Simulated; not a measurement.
Compare A (`CN(C)[B]F`•) with its isomer B (`[CH2]N(C)BF`•).

Gas-phase electronic energies from the program, PBE0-D4/def2-TZVP geometries. CCSD(T)/CBS adds triple-zeta CCSD(T) − MP2 to the extrapolated MP2 energy (def2 sets, frozen cores). DFT in def2-TZVPP. B3LYP here is the variant with VWN-RPA as its local correlation; programs differ in this. Open shells (•) are unrestricted, without spin–orbit coupling. Each species was taken in one conformer, which may not be the lowest.

A:

Z-matrix (Å, degrees):
```
C
N 1 1.449
H 1 1.089 2 110.0
H 1 1.096 2 110.7 3 -120.1
H 1 1.095 2 110.7 3 120.2
C 2 1.443 1 114.8 3 -180.0
B 2 1.385 1 123.0 3 0.0
H 6 1.090 2 109.7 1 180.0
H 6 1.096 2 110.9 1 -60.0
H 6 1.096 2 110.9 1 60.0
F 7 1.329 2 123.0 1 0.0
```

B:

```xyz
11

C     0.4586    1.3926    0.0716
N    -0.0954    0.1384   -0.0357
C     0.7778   -0.9779    0.2846
B    -1.4329   -0.0590   -0.4336
F    -1.9180   -1.3022   -0.5196
H    -0.1530    2.2508   -0.1563
H     1.4883    1.4873    0.3792
H     0.2387   -1.9149    0.1649
H     1.6472   -0.9817   -0.3783
H     1.1293   -0.9004    1.3170
H    -2.1407    0.8670   -0.6938
```

(1) Which isomer does CCSD(T)/CBS put lower? Give the gap. (An estimate is asked.)

(2) Give E(B) − E(A) in kJ/mol with MP2/def2-TZVPP, r2SCAN-D4, B3LYP, B3LYP-D4, LDA (SPW92), BLYP-D4, PBE-D4. (Best estimate.)

(3) Does the order hold for the free energy at 298.15 K (harmonic terms from PBE0-D4)? (Estimate.)

Largest T1 diagnostic: 0.015.

Answers

(1) The program gave: B, by 47.5 kJ/mol.

(2) The program gave: MP2/def2-TZVPP -38.0, r2SCAN-D4 -47.6, B3LYP -54.4, B3LYP-D4 -53.4, LDA (SPW92) -46.5, BLYP-D4 -53.6, PBE-D4 -45.2. None reverses the order clearly.

(3) Computed: Yes: G(B) − G(A) = -58.8 kJ/mol, for one conformer each.

Leaving LDA and LC-ωPBE aside and taking each functional with its dispersion term where it has one, the values, not all of them listed here, spread over 13.5 kJ/mol, from ωB97M-V to revPBE-D4. At CCSD(T), def2-SVP lies +5.0 kJ/mol from the extrapolated value and def2-TZVPP +0.7 kJ/mol.

Wall times of runs on species here (11 atoms): BLYP-D4/def2-TZVPP single point (2 runs), 2.9 to 3.5 s each; LC-wPBE/def2-TZVPP single point, 3.4 s; B3LYP-D4/def2-TZVPP single point (2 runs), 4.6 to 6 s each; B97M-V/def2-TZVPP single point (2 runs), 10 to 13 s each; PBE0-D4/def2-TZVP relaxation (2 runs), 20 to 28 s each; CCSD(T)/def2-TZVPP single point (2 runs), 12 to 22 min each. They ran on 4 threads of Arm Neoverse V2 (where recorded). Some hosts were shared, so the times are rough. The program was a development build.
